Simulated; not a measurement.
C₁₂H₈F₆IP (relaxed from a model of dibenziodolium hexafluorophosphate, whose bonding it doesn't keep). The state is a singlet with charge 0. Geometry PBE-D4/def2-SVP.

| atom | x (Å) | y (Å) | z (Å) |
| --- | --- | --- | --- |
| F1 | -0.565 | 3.856 | 0.193 |
| P2 | 0.166 | 2.889 | -0.862 |
| F3 | -1.157 | 2.962 | -1.781 |
| F4 | -1.319 | 1.303 | 0.297 |
| F5 | 1.081 | 3.939 | -1.613 |
| F6 | 0.578 | 1.552 | -1.671 |
| F7 | 1.163 | 2.427 | 0.311 |
| C8 | 3.049 | -0.297 | 1.965 |
| C9 | 3.024 | -0.611 | 0.598 |
| C10 | 1.799 | -0.839 | -0.039 |
| C11 | 0.577 | -0.759 | 0.664 |
| C12 | 0.630 | -0.460 | 2.044 |
| C13 | 1.853 | -0.227 | 2.692 |
| I14 | -1.138 | -0.418 | 3.220 |
| C15 | -1.601 | 0.088 | -0.276 |
| C16 | -2.762 | -0.018 | -1.036 |
| C17 | -3.050 | -1.252 | -1.639 |
| C18 | -2.168 | -2.332 | -1.479 |
| C19 | -1.001 | -2.184 | -0.716 |
| C20 | -0.688 | -0.961 | -0.088 |
| H21 | 4.005 | -0.106 | 2.477 |
| H22 | 3.960 | -0.668 | 0.023 |
| H23 | 1.766 | -1.056 | -1.117 |
| H24 | 1.869 | 0.003 | 3.766 |
| H25 | -3.410 | 0.862 | -1.151 |
| H26 | -3.963 | -1.362 | -2.241 |
| H27 | -2.391 | -3.300 | -1.953 |
| H28 | -0.307 | -3.029 | -0.588 |

In the def2 sets I takes a core potential, while STO-3G treats all electrons; there is no spin–orbit coupling. LC-ωPBE has ω = 0.4 bohr⁻¹. Single mean-field runs in def2-TZVP are fitted with def2-universal-jkfit. The restricted singlet is unstable towards broken spin symmetry in Hartree–Fock (as tested in another run); at HF/STO-3G this wasn't settled. In the singlet geometry the species has come apart into loosely held pieces.

Estimate the orbital energies around the gap (eV) with HF/STO-3G, PBE-D4/def2-SVP, PBE-D4/def2-TZVP, PBE0-D4/def2-SVP, LC-ωPBE/def2-TZVP.


| orbital | HF/STO-3G | PBE-D4/def2-SVP | PBE-D4/def2-TZVP | PBE0-D4/def2-SVP | LC-ωPBE/def2-TZVP |
| --- | --- | --- | --- | --- | --- |
| HOMO−9 | -11.92 | -8.92 | -9.10 | -10.70 | -13.73 |
| HOMO−8 | -11.74 | -8.77 | -8.98 | -10.53 | -13.33 |
| HOMO−7 | -10.30 | -8.54 | -8.59 | -10.13 | -12.85 |
| HOMO−6 | -10.17 | -8.27 | -8.29 | -9.63 | -12.15 |
| HOMO−5 | -8.97 | -7.24 | -7.33 | -8.44 | -11.20 |
| HOMO−4 | -8.44 | -6.94 | -7.02 | -8.09 | -10.70 |
| HOMO−3 | -7.94 | -6.62 | -6.69 | -7.74 | -10.30 |
| HOMO−2 | -7.66 | -6.39 | -6.49 | -7.50 | -10.12 |
| HOMO−1 | -7.33 | -6.11 | -6.21 | -7.21 | -9.72 |
| HOMO | -6.79 | -5.77 | -5.87 | -6.81 | -9.30 |
| LUMO | 5.90 | -2.04 | -2.30 | -1.19 | 0.76 |
| LUMO+1 | 6.72 | -1.93 | -2.07 | -1.03 | 1.13 |
| LUMO+2 | 6.81 | -1.68 | -1.84 | -0.78 | 1.27 |
| LUMO+3 | 7.14 | -1.55 | -1.73 | -0.68 | 1.44 |
| LUMO+4 | 7.96 | -1.32 | -1.45 | -0.42 | 1.67 |
| LUMO+5 | 8.87 | -1.12 | -1.26 | -0.22 | 1.88 |

Time and hardware: 5 timed runs behind this (inputs of 28 atoms) needed 2.4 to 8.5 s of wall time each (median 3.7 s), on one NVIDIA H100 GPU, with 2 threads of AMD EPYC 7R13. For example: PBE-D4/def2-SVP single point, 3.1 s; PBE0-D4/def2-SVP single point, 3.7 s; PBE-D4/def2-TZVP single point, 6 s; LC-wPBE/def2-TZVP single point, 8.5 s. Launch command: `dft run in.yaml --threads 2 --pin off --events-out ev --progress --plain --max-ram 32768MiB --backend cuda --devices 0, --max-vram 18GiB`. The times give a sense of scale, and aren't a controlled comparison. The hosts and some GPUs were shared, so the times are rough. The program was a development build.
